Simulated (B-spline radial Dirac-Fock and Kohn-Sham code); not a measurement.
Z = 97 (berkelium), transition energy 2000 keV. Calculated with a radial B-spline solver, using a Dirac-Hartree-Slater potential of the neutral atom with a Latter tail (no hole, which puts coefficients of high multipoles low close above an edge), finite nucleus with surface currents. Subshells that would emit electrons below 1 keV are left out, and so is internal pair formation.

Question: A pure transition shows α(K) = 0.00118, L1/L2 = 11.0 and L1/L3 = 29.2. What is its multipolarity?
A. M1
B. M4
C. E4
D. M2
E. E1
F. E2
G. E3
H. M3

Answer: E. For comparison, α(K), L1/L2, L1/L3 are E2 0.00321, 4.72, 41.2; E3 0.00643, 2.86, 43.6; E4 0.0108, 2.09, 39.0; M1 0.00720, 7.64, 212; M2 0.0171, 6.66, 175; M3 0.0265, 5.36, 74.8; M4 0.0380, 4.42, 33.7.
